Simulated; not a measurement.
## Reading a saddle point

A first-order saddle point of CH₇GaOSi, closed shell, PBE0-D4/def2-TZVP, with one imaginary mode of 1499i cm⁻¹:

Ga1  (-0.528, 0.875, -0.705)
Si2  (1.749, -0.858, -0.022)
O3  (0.564, 1.365, -1.907)
H4  (1.275, 0.389, -1.184)
C5  (-1.987, 0.557, 0.512)
H6  (2.914, -0.423, 0.799)
H7  (0.696, -1.247, 0.986)
H8  (2.096, -2.131, -0.715)
H9  (-2.826, 1.212, 0.273)
H10  (-1.652, 0.747, 1.532)
H11  (-2.301, -0.485, 0.431)
(Å)

Program: an electronic-structure code. Basis: def2-TZVPP and def2-QZVPP. Cores are frozen in the correlated methods. Filled d shells of the heavier atoms are correlated. The def2 sets are not built for correlating such inner shells, so the correlated values are less sure here. Extrapolation: Hartree–Fock as exp(−7.88 √X), correlation as X^−2.97.

(1) Which contacts change along the imaginary mode, and what lies on either side? (Judge from chemistry; the calculation decides.)

(2) Which side is lower, and how far does the saddle lie above each? (To be estimated.)

T1 diagnostic: at most 0.023. The start structure is not quite a true minimum (one mode of 33i cm⁻¹). The end structure is not quite a true minimum (one mode of 27i cm⁻¹).

Results:

(1) The calculation gives: The step is CH₇GaOSi ([CH3][Ga]([OH])[SiH3]) → CH₃GaO ([CH3][Ga][O]) + SiH₄, with the molecules in contact on both sides. Shortening one way: Si2–H4; lengthening the same way: Ga1–Si2, O3–H4.
```tsv
pair	one side (Å)	saddle (Å)	other side (Å)
Si2–H4	3.53	1.77	1.49
Ga1–Si2	2.42	2.94	3.98
O3–H4	0.96	1.41	3.15
```

(2) The calculation gives: The side with Ga1–Si2, O3–H4 short is lower by 1.996 eV; the saddle lies 3.100 eV above it and 1.103 eV above the other (CCSD(T) at an estimated basis limit (MP2 extrapolated from triple and quadruple zeta, plus CCSD(T) − MP2 in triple zeta); electronic energies).

Labels in which every atom is bracketed show which atoms are joined, not bond orders.

For scale, one of the runs: CCSD(T)/def2-TZVPP, 250 basis functions, launched by `dft run in.yaml --threads 8 --pin off --events-out ev --progress --plain --max-ram 19148MiB`. The run took 91 s on 8 CPU threads of an Arm Neoverse V2 (shared host), with 5.2 GiB of host memory at its peak.
